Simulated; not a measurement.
Species: Th+. Configuration: [Rn] 5f0.75 6d1 7s1.25 (fractional occupations, a model configuration). All-electron calculation, scalar-relativistic Kohn-Sham, r2SCAN, spin-unpolarised, spherical densities, finite nucleus; meta-GGA in the generalised Kohn-Sham scheme; Fermi nuclear charge, rms radius 5.7848 fm. Program: a radial shooting solver on a logarithmic mesh with Libxc functionals.

Normalised radial functions P(r) = r R(r), r in bohr:

r	5d	7s	5f
0.0007707	0.0000	0.0189	0.0000
0.001053	0.0000	0.0233	0.0000
0.00145	0.0001	0.0283	0.0000
0.001997	0.0001	0.0338	0.0000
0.002728	0.0003	0.0392	0.0000
0.003756	0.0007	0.0439	0.0000
0.005173	0.0017	0.0462	0.0000
0.007067	0.0039	0.0440	0.0000
0.009733	0.0088	0.0345	0.0001
0.0134	0.0197	0.0152	0.0003
0.01846	0.0422	-0.0141	0.0008
0.02522	0.0847	-0.0465	0.0024
0.03473	0.1609	-0.0685	0.0068
0.04782	0.2753	-0.0566	0.0183
0.06533	0.4005	-0.0004	0.0446
0.08997	0.4614	0.0753	0.0995
0.1239	0.3198	0.0914	0.1925
0.1693	-0.0777	-0.0034	0.3053
0.2331	-0.5479	-0.1256	0.3811
0.321	-0.6099	-0.0831	0.3152
0.4386	-0.0277	0.1149	0.0568
0.6039	0.8254	0.1862	-0.3389
0.8317	1.2076	-0.0466	-0.6810
1.136	0.9292	-0.2906	-0.8113
1.565	0.4276	-0.1884	-0.7310
2.155	0.1163	0.2175	-0.5288
2.944	0.0177	0.5420	-0.3191
4.054	0.0011	0.5645	-0.1567
5.583	0.0000	0.3297	-0.0596
7.627	0.0000	0.1058	-0.0157
10.5	0.0000	0.0157	-0.0022

5d: eigenvalue -95.862 eV, 2 radial nodes at r = 0.161, 0.443 bohr, <r> = 0.932 bohr, 90 % of the charge inside 1.36 bohr. 7s: eigenvalue -9.123 eV, 6 radial nodes at r = 0.0160, 0.0654, 0.168, 0.369, 0.793, 1.84 bohr, <r> = 3.91 bohr, 90 % of the charge inside 5.59 bohr. 5f: eigenvalue -7.601 eV, 1 radial node at r = 0.461 bohr, <r> = 1.67 bohr, 90 % of the charge inside 2.77 bohr.

The run behind this took 0.22 s (wall time) on one thread (processor not recorded).
